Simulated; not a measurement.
Results of a calculation; reference values are marked as such.
Effect of the nuclear size on neutral francium, [Rn] 7s1. Code: a radial shooting solver on a logarithmic mesh with Libxc functionals. Model: Dirac Kohn-Sham, exchange-only LDA, spin-unpolarised, spherical densities, finite nucleus; Fermi nuclear charge, rms radius 5.6951 fm. The rms radius is varied about that value; shifts are against it.

[
 {"rms radius (fm)": "4.8807", "total energy shift (eV)": "-59.1", "density at nucleus (e/bohr^3)": "4.393e+06", "1s1/2 shift (meV)": "-23200", "2s1/2 shift (meV)": "-3710", "5p1/2 shift (meV)": "0.201", "6s1/2 shift (meV)": "-7.86", "6p1/2 shift (meV)": "0.820", "7s1/2 shift (meV)": "-0.333", "7p1/2 (empty) shift (meV)": "0.218"},
 {"rms radius (fm)": "5.1655", "total energy shift (eV)": "-38.9", "density at nucleus (e/bohr^3)": "4.271e+06", "1s1/2 shift (meV)": "-15300", "2s1/2 shift (meV)": "-2450", "5p1/2 shift (meV)": "0.131", "6s1/2 shift (meV)": "-5.18", "6p1/2 shift (meV)": "0.540", "7s1/2 shift (meV)": "-0.219", "7p1/2 (empty) shift (meV)": "0.144"},
 {"rms radius (fm)": "5.6951", "total energy shift (eV)": "0", "density at nucleus (e/bohr^3)": "4.069e+06", "1s1/2 shift (meV)": "0.000", "2s1/2 shift (meV)": "0.000", "5p1/2 shift (meV)": "0.000", "6s1/2 shift (meV)": "0.000", "6p1/2 shift (meV)": "0.000", "7s1/2 shift (meV)": "0.000", "7p1/2 (empty) shift (meV)": "0.000"},
 {"rms radius (fm)": "6.2589", "total energy shift (eV)": "43.5", "density at nucleus (e/bohr^3)": "3.883e+06", "1s1/2 shift (meV)": "17100", "2s1/2 shift (meV)": "2730", "5p1/2 shift (meV)": "-0.136", "6s1/2 shift (meV)": "5.79", "6p1/2 shift (meV)": "-0.603", "7s1/2 shift (meV)": "0.245", "7p1/2 (empty) shift (meV)": "-0.161"},
 {"rms radius (fm)": "6.874", "total energy shift (eV)": "93.3", "density at nucleus (e/bohr^3)": "3.705e+06", "1s1/2 shift (meV)": "36700", "2s1/2 shift (meV)": "5860", "5p1/2 shift (meV)": "-0.281", "6s1/2 shift (meV)": "12.4", "6p1/2 shift (meV)": "-1.29", "7s1/2 shift (meV)": "0.525", "7p1/2 (empty) shift (meV)": "-0.345"}
]

Slopes of the eigenvalues against <r^2> in GHz/fm^2, as finite differences over the two radii next to the reference (eigenvalue slopes, not the field-shift constants of lines): 1s1/2 628000, 2s1/2 100000, 5p1/2 -5.17, 6s1/2 212, 6p1/2 -22.1, 7s1/2 8.98, 7p1/2 (empty) -5.90.

Cost: 5 timed runs behind this took 0.16 to 0.17 s of wall time each (median 0.17 s), on one thread (processor not recorded).
